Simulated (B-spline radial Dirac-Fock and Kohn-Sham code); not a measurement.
# Core and valence levels of Lr⁵⁸⁺

System: lawrencium as Lr⁵⁸⁺, configuration [Kr] 4d9; nuclear rms radius 5.9465 fm (A = 266).

Model: multi-electron Dirac-Fock with separately optimised hole states, Breit and Lamb-shift corrections added in first order. Program: an atomic code on a B-spline grid. No correlation. Energies are counted from the vacuum level. Subshells whose hole state is unreliable or did not converge are left out.

All terms are in eV, carry their sign (relaxation lowers the binding energy) and add up to the binding energy; ⟨r⟩ is the mean radius of the orbital in the initial state.

| subshell | −ε (Koopmans) | relaxation | Gaunt | retardation | self-energy | vacuum polarisation | binding energy | ⟨r⟩ (bohr) |
| --- | --- | --- | --- | --- | --- | --- | --- | --- |
| 1s | 157341.4 | -80.69 | -798.57 | 78.14 | -550.72 | 164.85 | ? | 0.011 |
| 2s | 33483.6 | -34.41 | -106.33 | 8.93 | -98.10 | 28.99 | 33282.6 | 0.047 |
| 2p1/2 | 32505.8 | -41.08 | -175.36 | 14.96 | -15.14 | 5.24 | 32294.4 | 0.037 |
| 2p3/2 | 25668.4 | -32.48 | -104.37 | 26.40 | -9.20 | -0.77 | 25548.0 | 0.049 |
| 3s | 11103.2 | -10.35 | -23.90 | 2.19 | -23.45 | 7.05 | 11054.7 | 0.122 |
| 3p1/2 | 10660.1 | -11.77 | -37.75 | 2.60 | -4.32 | 1.43 | 10610.3 | 0.114 |
| 3p3/2 | 8992.1 | -8.95 | -22.47 | 5.84 | -2.72 | -0.24 | 8963.6 | 0.134 |
| 3d3/2 | 8324.4 | -11.52 | -16.66 | 1.59 | 1.22 | -0.27 | 8298.8 | 0.115 |
| 4s | 4990.7 | -1.85 | -7.78 | 0.83 | -7.49 | 2.26 | 4976.6 | 0.251 |
| 4p1/2 | 4783.3 | -2.05 | -11.86 | 0.92 | -1.35 | 0.47 | 4769.5 | 0.246 |
| 4p3/2 | 4243.5 | -1.52 | -6.99 | 1.98 | -0.89 | -0.08 | 4236.0 | 0.276 |
| 4d | 3870.1 | -1.66 | -4.21 | 0.68 | 0.21 | -0.08 | 3865.1 | 0.272 |

Question: Which binding energy belongs in the row of 1s?

Answer: 156154.4 eV, the sum of the terms in that row (to rounding).

For the deepest level, K (1s), the Breit terms make up -0.461 % of the binding energy, QED -0.247 % and orbital relaxation -0.052 %.

Spin-orbit splittings: 2p 6746.4 eV, 3p 1646.7 eV, 4p 533.4 eV.

Going to the tabulated ground configuration of the next ion removes an electron from N4,5 (4d), computed at 3865.1 eV. NIST lists 3821 ± 6 eV as the ionisation energy of this species (theoretical), -44.05 eV from the computed value. Where a p, d or f shell is open in either ion the computed value averages over both j values and all terms, while the table refers to the lowest levels; that difference holds spin-orbit splitting (largest in heavy or highly charged ions), term energies where several electrons share open shells, and correlation, and it can reach 10 % or more.
